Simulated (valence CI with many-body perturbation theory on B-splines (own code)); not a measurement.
**Which ion has this spectrum?**

A relativistic CI+MBPT calculation for an atom or ion with 7 electrons gives these levels (eV):

| J | Parity | E | g |
| --- | --- | --- | --- |
| 3/2 | odd | 0 | 1.24 |
| 3/2 | odd | 13661 | 1.39 |
| 5/2 | odd | 13669 | 1.09 |
| 1/2 | odd | 13793 | 0.51 |
| 5/2 | even | 14228 | 1.37 |
| 1/2 | even | 14444 | 1.86 |
| 3/2 | even | 14449 | 1.12 |
| 1/2 | even | 20007 | 1.94 |
| 1/2 | odd | 20182 | 0.60 |
| 3/2 | odd | 24213 | 1.29 |
| 3/2 | even | 24362 | 0.76 |
| 5/2 | even | 25128 | 1.16 |
| 3/2 | odd | 27562 | 1.24 |
| 3/2 | even | 27996 | 1.55 |

The energies are calculated, and their last digits are not significant.

**Question.** Which is it?
A. Fl107+
B. Mc108+
C. Lv109+
D. Og111+

**Answer.** C. Lv109+, ground level (2s^2 2p1/2^2 2p3/2) J=3/2.

Time and hardware: the calculation behind this took 72 s (wall time) on one thread of Arm Neoverse V1. The host was shared, so the time is rough.
